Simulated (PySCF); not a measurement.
**Electron correlation in Pu⁺ (plutonium, charge +1)**

[Rn] 5f6 7s1, high-spin 8F determinant. Calculation: PySCF 2.14, in cc-pVDZ-X2C (9s8p6d4f1g, 100 functions); scalar relativity by spin-free X2C-1e. Frozen: [Xe] 4f14 5d10; 15 electrons correlated.

```tsv
level	correlation energy (mhartree)
CCSD	-407.50
(T)	-14.66
CCSD(T)	-422.16
```

Diagnostics: T1 = 0.013, D1 = 0.0490, largest double amplitude 0.024.

Q: Is a single reference adequate?

A: Yes, within this model without spin-orbit coupling: T1 lies below 0.03 and no double amplitude reaches 0.07.
